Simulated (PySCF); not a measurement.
# A single-point calculation

[Pm(MeCN)]3+ (singlet in the valence; each metal's 4f electrons, 4 of them, lie in its core potential, out of spins and levels). PySCF 2.14.0, RKS PBE, Pm lcecp-1-SVP with ECP50, N def2-SVP, C def2-SVP, H def2-SVP; non-relativistic Hamiltonian with scalar-relativistic core potentials where named; density fitting; no spin-orbit coupling. Purpose: level PBE.

```python
mol = gto.M(atom='''
Pm     0.00001     0.00000    -0.53243
N     -0.00003    -0.00000     1.66348
C     -0.00004    -0.00000     2.85113
C     -0.00007    -0.00000     4.25219
H     -1.04906     0.00001     4.63295
H      0.52441    -0.90845     4.63298
H      0.52443     0.90845     4.63298''',
    basis={'Pm': 'lcecp-1-SVP', 'N': 'def2-SVP', 'C': 'def2-SVP', 'H': 'def2-SVP'},
    ecp={'Pm': 'lcecp-1-SVP'},
    charge=3, spin=0)
mf = dft.RKS(mol, xc='PBE')
mf.grids.atom_grid = (75, 302)  # f atoms: unpruned, at least (60, 302)
mf = mf.density_fit()  # fitting sets: Pm AutoAux, N def2-universal-JKFIT, C def2-universal-JKFIT, H def2-universal-JKFIT
mf.conv_tol = 1e-08; mf.max_cycle = 55
mf.kernel(dm0)  # dm0: converged density of the relaxed state
mf.nuc_grad_method().kernel()
```

Run from Python with OMP_NUM_THREADS=2; the lines above give its settings. Where DIIS fails, smearing, a level shift and second-order steps follow.
It took 4.9 s on 2 threads of Arm Neoverse V1 (shared host), from an already converged density.

Q: Where do the frontier levels lie, over both spins?

A: HOMO -22.85 eV, LUMO -19.34 eV. The 4f levels lie in the core potential and are missing.

Q: What are the Mulliken charges and spins?

A: 
| atom | charge (e) | spin (e) |
| --- | --- | --- |
| Pm1 | 2.289 | 0.000 |
| N2 | -0.111 | 0.000 |
| C3 | 0.089 | 0.000 |
| C4 | 0.023 | 0.000 |
| H5 | 0.237 | 0.000 |
| H6 | 0.237 | 0.000 |
| H7 | 0.237 | 0.000 |
The spin of the 4f electrons in the core isn't counted.

Q: What forces act on the atoms (eV/Å)?

A: 
```
Pm   0.00  0.00 -0.08
N    0.00  0.00 -1.51
C    0.00  0.00  1.49
C    0.00  0.00 -0.41
H   -0.30  0.00  0.17
H    0.15 -0.26  0.17
H    0.15  0.26  0.17
```
Forces carry noise of the integration grid, about 0.01 to 0.03 eV/Å.

The geometry was relaxed with PBE0 (Pm lcecp-1-SVP with ECP50, N def2-SVP, C def2-SVP, H def2-SVP).

An lcecp potential fixes the number of 4f electrons, so in runs with it no electron can move into or out of that shell.
